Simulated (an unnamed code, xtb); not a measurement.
Final energies of Ge2H10Si2, multiplicity 1 in kcal/mol relative to the start "[SiH3][GeH]([SiH3])[GeH3]", each level at its own relaxed geometry (xtb for GFN2-xTB, else the unnamed code in def2-TZVP; the unnamed code runs restricted). These are local relaxations, not a global search.

Each isomer stands in the conformation that its start led to.

The structure taken as zero, at PBE0/def2-TZVP:

```xyz
14

Si     2.0766    -0.9266     0.0999
Ge    -1.8363    -1.3365    -0.2260
Si    -0.2542     2.2167     0.4500
Ge     0.0659     0.1194    -0.6329
H      3.2500    -0.0545    -0.1737
H      2.0001    -1.1781     1.5638
H      2.2707    -2.2255    -0.5980
H     -1.6517    -2.6808    -0.9501
H     -3.1344    -0.6813    -0.7274
H     -1.9763    -1.6082     1.2815
H      0.8922     3.1253     0.1805
H     -0.3608     2.0059     1.9184
H     -1.5035     2.8644    -0.0311
H      0.1616     0.3599    -2.1550
```
Charge 0, spin multiplicity 1.

Some of these ends are very flat (a mode under 20 cm⁻¹), so their symmetry is not resolved and earns no star.

| start | ends at PBE0 as | GFN2-xTB | PBE | PBE0 |
|---|---|---|---|---|
| [GeH3][SiH2][SiH2][GeH3] | same bonds (C2h) | 18.3 | 6.0 | ___ |
| [SiH3][SiH2][GeH2][GeH3] | same bonds (C1) | 12.2 | 3.5 | ___ |
| [SiH3][SiH]([GeH3])[GeH3] | same bonds (Cs) | 19.4 | 5.3 | ___ |
| [SiH3][GeH]([SiH3])[GeH3] | same bonds (Cs) | 0.0 | 0.0 | 0.0 |

### Question
Estimate the withheld PBE0 energies.

### Answer

- [GeH3][SiH2][SiH2][GeH3], PBE0: 6.3
- [SiH3][SiH2][GeH2][GeH3], PBE0: 3.7
- [SiH3][SiH]([GeH3])[GeH3], PBE0: 5.6
